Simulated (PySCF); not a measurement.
## $^{29}$Si chemical shifts

- coordinates at the GFN2-xTB level
- shieldings: GIAO PBE0/pcSseg-1
- run in PySCF 2.14.0 with density-fitted response routines
- equivalent nuclei averaged, one computed conformer, non-relativistic Hamiltonian, isolated molecule

Shieldings were converted by a linear fit to measured shifts: $^{29}$Si (scatter 8.9 ppm rms, 25.8 ppm with the 6 outliers that the fit left out vs TMS, solution or neat liquid). A few per cent of atoms miss by over 2 rms, more outside the fitted compound classes.

Task: Give the $^{29}$Si shifts of `C[Si@H]1[Si@H](Cl)[Si@H](C)[Si@@H]1Cl`, `CN[Si@@](N)(P)CC[SiH3]`, `CC(=S)[C@@H]1[SiH2]C=C[SiH2][C@H]1F`.

Result: 
| compound | environment | δ (ppm) |
| --- | --- | --- |
| [CH3:1][Si@H:2]1[Si@H:3]([Cl:4])[Si@H:5]([CH3:6])[Si@@H:7]1[Cl:8] | Si3/7: silicon bonded to Cl, 2 Si, H, in a 4-membered ring (×2) | -1.3 |
| [CH3:1][Si@H:2]1[Si@H:3]([Cl:4])[Si@H:5]([CH3:6])[Si@@H:7]1[Cl:8] | Si2: silicon bonded to C, 2 Si, H, in a 4-membered ring | -31.6 |
| [CH3:1][Si@H:2]1[Si@H:3]([Cl:4])[Si@H:5]([CH3:6])[Si@@H:7]1[Cl:8] | Si5: silicon bonded to C, 2 Si, H, in a 4-membered ring | -40.6 |
| [CH3:1][NH:2][Si@@:3]([NH2:4])([PH2:5])[CH2:6][CH2:7][SiH3:8] | Si3: silicon bonded to C, 2 N, P | -5.6 |
| [CH3:1][NH:2][Si@@:3]([NH2:4])([PH2:5])[CH2:6][CH2:7][SiH3:8] | Si8: silicon bonded to C, 3 H | -62.0 |
| [CH3:1][C:2](=[S:3])[C@@H:4]1[SiH2:5][CH:6]=[CH:7][SiH2:8][C@H:9]1[F:10] | Si5: silicon bonded to 2 C, 2 H, in a 6-membered ring | -31.0 |
| [CH3:1][C:2](=[S:3])[C@@H:4]1[SiH2:5][CH:6]=[CH:7][SiH2:8][C@H:9]1[F:10] | Si8: silicon bonded to 2 C, 2 H, in a 6-membered ring | -51.5 |

Task: Order these by $^{29}$Si shift, lowest first.
A. CC#C[C@@H]1CCC[Si@]1(F)P
B. C[C@@]([SiH3])(Cl)CF
C. CC[Si@H](F)CCl

Result: B (-50.7 ppm, silicon bonded to C, 3 H), C (3.8 ppm, silicon bonded to 2 C, F, H), A (52.3 ppm, silicon bonded to 2 C, F, P, in a 5-membered ring).

Timing: 6 timed runs behind this (PBE0/pcSseg-1 NMR shielding; inputs of 14 to 23 atoms) took 20 s to 1.9 min of wall time each (median 73 s), on one thread of various Arm Neoverse processors. The hosts were shared with other jobs, which can slow a run.
